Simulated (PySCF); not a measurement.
Ga(H)2(F)(MeCN) (C2H5FGaN), SMILES CC#N.[F][GaH2] (of its parts, which are bonded in the computed structure), neutral, multiplicity 1.

The structure is a stationary point at PBE-D3(BJ)/def2-SVP. The structure was generated by enumeration; whether it is a known compound was not checked.

Calculation: PBE-D3(BJ)/def2-SVP run with PySCF.

Frequencies are harmonic and unscaled.

A small imaginary wavenumber (i) marks a very flat motion, where grid noise or a shallow saddle decides the sign.

Computed normal modes with their intensities:
| mode | ν (cm⁻¹) | IR (km/mol) | moving atoms (share of kinetic energy) |
|---|---|---|---|
| 1 | 12i | 0.1 | H 95 % |
| 2 | 39 | 5.1 | F 42 %, C 22 %, N 22 %, H 11 % |
| 3 | 68 | 2.1 | N 53 %, H 21 %, C 21 % |
| 4 | 173 | 2.3 | N 38 %, F 30 %, C 20 % |
| 5 | 196 | 27.0 | Ga 42 %, C 33 %, N 17 % |
| 6 | 362 | 2.2 | C 52 %, H 37 %, N 10 % |
| 7 | 387 | 0.8 | C 51 %, N 29 %, H 19 % |
| 8 | 473 | 22.1 | H 73 %, N 19 % |
| 9 | 514 | 57.0 | H 89 % |
| 10 | 635 | 84.4 | F 74 %, Ga 23 % |
| 11 | 661 | 215.9 | H 96 % |
| 12 | 717 | 87.4 | H 96 % |
| 13 | 961 | 1.4 | C 52 %, N 29 %, H 19 % |
| 14 | 993 | 7.2 | H 65 %, C 35 % |
| 15 | 995 | 7.1 | H 65 %, C 34 % |
| 16 | 1329 | 3.4 | H 76 %, C 24 % |
| 17 | 1380 | 14.9 | H 97 % |
| 18 | 1380 | 15.0 | H 97 % |
| 19 | 1905 | 276.7 | H 98 % |
| 20 | 1911 | 69.7 | H 100 % |
| 21 | 2346 | 44.1 | C 61 %, N 38 % |
| 22 | 2988 | 1.0 | H 97 % |
| 23 | 3089 | 4.2 | H 90 %, C 10 % |
| 24 | 3089 | 3.2 | H 90 %, C 10 % |
